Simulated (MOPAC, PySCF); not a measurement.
C5H5NSi, SMILES `N#C[SiH]1C=CC=C1`, neutral singlet in the gas phase. 

Cartesian coordinates (Å):
SMILES: N#C[SiH]1C=CC=C1
```xyz
12

N      3.4294     0.0811    -1.0183
C      2.4629     0.0344    -0.3763
Si     0.9115    -0.0404     0.6525
C     -0.2743     1.3478     0.2356
C     -1.3840     0.7587    -0.2626
C     -1.3785    -0.7271    -0.3621
C     -0.2642    -1.3692     0.0535
H      1.3471    -0.1338     2.0697
H     -0.1716     2.4283     0.3457
H     -2.2671     1.3166    -0.5923
H     -2.2576    -1.2425    -0.7638
H     -0.1536    -2.4539     0.0185
```
Charge 0, multiplicity 1.

All levels are single points at this geometry (B3LYP-D3(BJ)/def2-SVP); Pople sets use spherical d functions. Orbital energies aren't observables, and empty levels follow the basis.

AM1 in MOPAC gives gap (eV) = 9.40.

Q: Estimate the gap (eV) from each of these levels: B3LYP-D3(BJ)/def2-TZVP in PySCF; B3LYP/3-21G in PySCF; B3LYP/LANL2DZ in PySCF; BP86/6-31G* in PySCF; M06-2X/6-31G* in PySCF; PBE/6-31G* in PySCF; PM3 in MOPAC; PM7 in MOPAC.

A: 
| level | gap (eV) |
|---|---|
| B3LYP-D3(BJ)/def2-TZVP in PySCF | 4.72 |
| B3LYP/3-21G in PySCF | 4.92 |
| B3LYP/LANL2DZ in PySCF | 4.87 |
| BP86/6-31G* in PySCF | 3.24 |
| M06-2X/6-31G* in PySCF | 7.23 |
| PBE/6-31G* in PySCF | 3.25 |
| PM3 in MOPAC | 9.06 |
| PM7 in MOPAC | 9.41 |
